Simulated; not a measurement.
Reactions of `NB(Cl)Cl`.

Program: an electronic-structure code. Geometries: PBE0-D4/def2-TZVP. ΔE: electronic, gas phase. CBS: MP2 limit from def2 TZ/QZ plus the TZ coupled-cluster correction, frozen cores. This one scheme is used for every species, atoms too. DFT in def2-TZVPP. B3LYP here is the variant with VWN-RPA as its local correlation; programs differ in this. No spin–orbit coupling; open shells (•) take unrestricted orbitals. Spin–orbit coupling would lower the free atoms: a little for B, Cl. Bonds to Br, Ge are less sure, by a few kJ/mol each and by 10 to 20 or more in all where they break to atoms, as the def2 sets lack core-valence functions. Scalar relativity is left out up to krypton. Each species was taken in one conformer, which may not be the lowest.

| reaction | ωB97M-V (kcal/mol) | B3LYP-D4 (kcal/mol) | B2PLYP (kcal/mol) | CCSD(T)/CBS(def2) (kcal/mol) |
| --- | --- | --- | --- | --- |
| `NB(Cl)Cl` + HBr → `NB(Cl)Br` + HCl | 2.4 | 2.5 | 2.4 | 1.4 |
| `NB(Cl)Cl` + H–F → `NB(F)Cl` + HCl | -13.0 | -13.3 | -13.5 | -11.4 |
| `NB(Cl)Cl` + `C[SiH]1C=C1` → `CB(N)Cl` + `Cl[SiH]1C=C1` | -7.1 | -7.1 | -7.1 | -7.5 |
| `NB(Cl)Cl` → B• + 2 Cl• + 2 H• + N• | 533.5 | 527.4 | 522.5 | 525.5 |
| `NB(Cl)Cl` + CH₃OH → `COB(Cl)Cl` + NH₃ | -2.9 | -3.2 | -3.0 | -3.2 |
| `NB(Cl)Cl` + `N[SiH](N)N` → `NB(N)Cl` + `N[SiH](N)Cl` | -14.8 | -14.9 | -14.5 | -14.3 |
| `NB(Cl)Cl` + `C[C](F)(F)[GeH3]` → `NB(F)Cl` + `C[C](F)(Cl)[GeH3]` | -10.8 | -11.2 | -11.4 | -12.2 |
| `NB(Cl)Cl` + `BO` → `BOB(N)Cl` + HCl | -3.3 | -4.0 | -3.4 | -3.8 |
| `NB(Cl)Cl` + `FC[SiH2]S` → `NB(Cl)CF` + `S[SiH2]Cl` | -6.8 | -6.6 | -6.7 | -7.0 |
| `NB(Cl)Cl` + propene → `C=CCB(Cl)Cl` + NH₃ | 28.4 | 28.8 | 29.3 | 27.2 |

Largest T1 diagnostic: 0.014, for B•.

Wall-clock times of runs on species here (2 to 11 atoms): PBE0-D4/def2-TZVPP single point (24 runs), 0.15 to 7.5 s each; PBE0-D4/def2-TZVP vibrational analysis (22 runs), 1.2 s to 3.2 min each. They ran on 2 to 4 threads of various AMD EPYC and Arm Neoverse processors (where recorded). Some hosts were shared, so the times are rough. The program was a development build.
